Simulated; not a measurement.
Reactions of GeH6O3Si (`[OH][Ge]([OH])([OH])[SiH3]`).

Computed with an electronic-structure code on PBE0-D4/def2-TZVP structures; ΔE is electronic, products minus reactants. CBS: MP2 limit from def2 TZ/QZ plus the TZ coupled-cluster correction, frozen cores. This one scheme is used for every species. DFT in def2-TZVPP. def2 core potentials past Kr. For Ge, Se, Sn outer-core shells are correlated without core-valence functions, which leaves a few kJ/mol of doubt a bond. Scalar relativity is left out up to krypton. One conformer a species, not always the lowest. Close contacts that the SMILES don't draw, and that count in the energies: O···B 1.68 Å in `BCO`.

```
                                                                                                      reaction  CCSD/CBS(def2) (kJ/mol)  r2SCAN-D4 (kJ/mol)  MP2/CBS(def2) (kJ/mol)  ωB97M-V (kJ/mol)
                              `[OH][Ge]([OH])([OH])[SiH3]` + `SC1CO1` → `[SiH3]SC1CO1` + `[OH][GeH]([OH])[OH]`                      -42                 -41                     -51               -43
                                             `[OH][Ge]([OH])([OH])[SiH3]` + H₂ → `[OH][GeH]([OH])[SiH3]` + H₂O                       36                  44                      45                41
`[OH][Ge]([OH])([OH])[SiH3]` + `F[Si@H]1S[C@@H]1[GeH3]` → `[OH][Ge]([OH])([SiH3])[GeH3]` + `O[C@@H]1S[Si@H]1F`                      116                  96                     125               106
                                   `[OH][Ge]([OH])([OH])[SiH3]` + H₂Se → `[SiH3][SeH]` + `[OH][GeH]([OH])[OH]`                      -46                 -41                     -52               -43
           `[OH][Ge]([OH])([OH])[SiH3]` + `[Cl][SnH2][SeH]` → `[OH][Ge]([OH])([SiH3])[Cl]` + `[OH][SnH2][SeH]`                       32                  26                      29                29
                                  `[OH][Ge]([OH])([OH])[SiH3]` + `CBC` → `[OH][GeH]([OH])[OH]` + `CB(C)[SiH3]`                       35                  35                      37                36
                     `[OH][Ge]([OH])([OH])[SiH3]` + `[GeH3][SeH]` → `[SiH3][Se][GeH3]` + `[OH][GeH]([OH])[OH]`                      -52                 -47                     -62               -50
                    `[OH][Ge]([OH])([OH])[SiH3]` + `CN[SiH2]Cl` → `CN([SiH3])[SiH2]Cl` + `[OH][GeH]([OH])[OH]`                      -36                 -29                     -43               -36
                            `[OH][Ge]([OH])([OH])[SiH3]` + `ClB1CC1` → `[SiH3]C1CB1Cl` + `[OH][GeH]([OH])[OH]`                       -1                   3                      -8                -1
                                    `[OH][Ge]([OH])([OH])[SiH3]` + `BCO` → `BCO[SiH3]` + `[OH][GeH]([OH])[OH]`                      -77                 -61                     -71               -68
```

Q: Give the CCSD(T)/CBS values in the same order. (Estimate.)

A: The calculation gave: -42, 39, 114, -44, 30, 35, -52, -36, -1, -68 kJ/mol.

Largest T1 diagnostic: 0.013, for `O[C@@H]1S[Si@H]1F`.

Wall-clock times of runs on species here (2 to 13 atoms): PBE0-D4/def2-TZVPP single point (25 runs), 0.05 to 5.5 s each on 2 to 4 threads, plus one NVIDIA H100 GPU for one of the runs; r2SCAN-D4/def2-TZVPP single point (25 runs), 0.2 to 7 s each on 2 to 4 threads, plus one NVIDIA H100 GPU for one of the runs; B97M-V/def2-TZVPP single point (20 runs), 0.15 to 11 s each on 2 to 4 threads; PBE0-D4/def2-TZVP relaxation (25 runs), 0.15 s to 2.1 min each on 2 to 4 threads, plus one NVIDIA H100 GPU for 2 of the runs; CCSD(T)/def2-TZVPP single point (25 runs), 0.1 s to 5.5 min each on 2 to 4 threads, plus one NVIDIA H100 GPU for 2 of the runs; PBE0-D4/def2-TZVP vibrational analysis (20 runs), 0.15 s to 3.6 min each on 2 to 4 threads. They ran on various AMD EPYC, Arm Neoverse and Intel Xeon processors (where recorded). Some hosts and some GPUs were shared, and the program was a development build.
